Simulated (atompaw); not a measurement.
# PBE PAW (atompaw) dataset for Tl, scalar-relativistic all-electron reference.

```
Element                 : Tl (Z = 81)
Generator               : atompaw 4.2.0.5
Type                    : PAW
Functional              : PBE
Relativity              : scalar-relativistic
Frozen core             : [Xe] 4f14 5d10
Valence charge          : 3
Reference configuration : 6s2 6p0 (charge +1)
Partial waves           : 6s (bound); 6s channel at -0.05 Ry; 6p (bound, empty); 6p channel at -0.05 Ry; 6d channel at -0.1 Ry; 6d channel at 1.6 Ry
Local potential         : troulliermartins scheme with l = 3 at 0 Ry, radius 2.75 bohr
Core correction         : smooth core density matched at 1.65 bohr
Augmentation charge     : gaussian compensation charge, radius 2.20 bohr; PAW radius 3.00 bohr; waves and projectors: bloechl
```

Estimate the cutoffs (Ry, on a coarse ladder) from which the occupation-weighted sum of valence levels, in a spherical-Bessel basis at the reference potential, stays within 10 and 1 mRy of its value at 400 Ry.

8 Ry and 21 Ry.

Does the potential have ghost states?

Ghost states, extra bound levels that the all-electron valence spectrum of the same l lacks: d at -15.5 eV, p at -6.3 eV. A true bound ghost makes a file unfit for plane-wave use. The logarithmic derivative shows an extra or strongly shifted pseudo pole above the reference energy (s near 0.38 Ry).

Is the overlap operator S = 1 + Σ q|β⟩⟨β| positive definite (Bessel basis up to 400 Ry)?

Barely: its lowest eigenvalue is 0.003 (p channel).

Time and hardware: the atompaw run behind this took 7.4 s (wall time) on one thread (processor not recorded).
